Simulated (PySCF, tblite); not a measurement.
Isomers of C6H11OPS, one GFN2-xTB conformer each. Single-point energies are computed at PBE0/pcSseg-1 (PySCF, gas phase, no added dispersion term), electronic only.

Question: Rank them by PBE0/pcSseg-1 energy, lowest first (kJ/mol).
A. `[CH3:1]/[CH:2]=[CH:3]/[P@H:4](=[S:5])[CH2:6][C:7]([CH3:8])=[O:9]` with C2–C3–P4–S5 3°, C3–P4–C6–C7 -164°, P4–C6–C7–C8 -102°
B. `[CH3:1][C:2](=[O:3])[P:4]1[CH2:5][CH2:6][S:7][CH2:8][CH2:9]1` with C1–C2–P4–C5 -60°, C2–P4–C5–C6 -162°, P4–C5–C6–S7 72°, C5–C6–S7–C8 -63°, C6–S7–C8–C9 62°
C. `[CH2:1]=[CH:2][C@@H:3]1[C@H:4]([O:5][CH3:6])[CH2:7][P@H:8]1=[S:9]` with C1–C2–C3–C4 -130°, C3–C4–O5–C6 91°, C2–C3–C4–O5 -30°, C3–C4–C7–P8 22°, C4–C7–P8–S9 -143°, C2–C3–P8–C7 141°
D. `[CH3:1][S:2][CH2:3][P:4]1(=[O:5])[C:6]([CH3:7])=[C:8]1[CH3:9]` with C1–S2–C3–P4 50°, S2–C3–P4–O5 50°
E. `[CH3:1][O:2][C:3]1=[CH:4][CH2:5][P@@:6]([CH3:7])(=[S:8])[CH2:9]1` with C1–O2–C3–C4 -2°, C3–C4–C5–P6 18°, C4–C5–P6–C7 82°, C5–P6–C9–C3 22°, O2–C3–C9–P6 163°
F. `[CH2:1]=[CH:2][P:3]1(=[O:4])[CH2:5][CH2:6][S:7][CH2:8][CH2:9]1` with C1–C2–P3–O4 0°, C2–P3–C5–C6 172°, P3–C5–C6–S7 -70°, C5–C6–S7–C8 67°, C6–S7–C8–C9 -67°

Answer: E (0.0), F (17.1), A (29.1), B (35.8), C (141.0), D (164.8).

As drawn, the highest has a three-membered ring and a P=O bond, which the lowest lacks. Neighbours about 10 kJ/mol apart or less (C/C=C/[P@H](=S)CC(C)=O and CC(=O)P1CCSCC1) can change places with a better method, another conformer or zero-point energy. GFN2-xTB itself gives, in the same order: 20.9, 0.0, 77.5, 106.0, 137.1, 185.3. GFN2-xTB puts C=CP1(=O)CCSCC1 lowest instead; measured from each level's own lowest isomer, the values differ by up to 70.2 kJ/mol (CC(=O)P1CCSCC1: 106.0 against 35.8).

Question: Which frontier levels, dipoles and rotational constants go with these structures?

Answer: 
| SMILES | HOMO (eV, PBE0/pcSseg-1) | LUMO (eV) | dipole (D) | A, B, C (MHz) |
| --- | --- | --- | --- | --- |
| COC1=CC[P@@](C)(=S)C1 | -6.37 | 0.38 | 5.71 | 2764, 632.6, 624.5 |
| C=CP1(=O)CCSCC1 | -6.57 | -0.70 | 2.96 | 2521, 797.5, 738.6 |
| C/C=C/[P@H](=S)CC(C)=O | -6.77 | -1.06 | 4.67 | 2209, 615.2, 535.1 |
| CC(=O)P1CCSCC1 | -6.53 | -0.91 | 2.40 | 2350, 761.0, 647.9 |
| C=C[C@@H]1[C@H](OC)C[P@H]1=S | -6.51 | -0.37 | 5.13 | 1777, 811.0, 603.5 |
| CSCP1(=O)C(C)=C1C | -6.45 | -0.24 | 5.14 | 1902, 758.0, 666.1 |

Question: What happens when harmonic zero-point energies from GFN2-xTB frequencies are added?

Answer: 
| SMILES | ZPE (kJ/mol) | electronic (kJ/mol) | with ZPE (kJ/mol) |
| --- | --- | --- | --- |
| COC1=CC[P@@](C)(=S)C1 | 410.8 | 0.0 | 0.0 |
| C=CP1(=O)CCSCC1 | 413.1 | 17.1 | 19.5 |
| C/C=C/[P@H](=S)CC(C)=O | 403.2 | 29.1 | 21.5 |
| CC(=O)P1CCSCC1 | 413.4 | 35.8 | 38.4 |
| C=C[C@@H]1[C@H](OC)C[P@H]1=S | 408.2 | 141.0 | 138.5 |
| CSCP1(=O)C(C)=C1C | 404.9 | 164.8 | 158.9 |

The zero-point energies span 10.2 kJ/mol. The order is unchanged.

Question: As an exercise, what shares would exp(−E/RT) give at 2000 K from these electronic energies alone (no entropy, no degeneracies)?

Answer: RT = 16.629 kJ/mol: COC1=CC[P@@](C)(=S)C1 60.7 %, C=CP1(=O)CCSCC1 21.7 %, C/C=C/[P@H](=S)CC(C)=O 10.6 %, CC(=O)P1CCSCC1 7.1 %, C=C[C@@H]1[C@H](OC)C[P@H]1=S under 0.1 %, CSCP1(=O)C(C)=C1C under 0.1 %.

Wall times with 20 atoms in the input, where recorded: PBE0/pcSseg-1 NMR shielding in PySCF (6 runs), 44 s to 2.4 min each. They ran on one thread of Arm Neoverse V1 or Arm Neoverse V2 (where recorded). Each time covers all that its run computed. Some hosts were shared, so the times are rough.
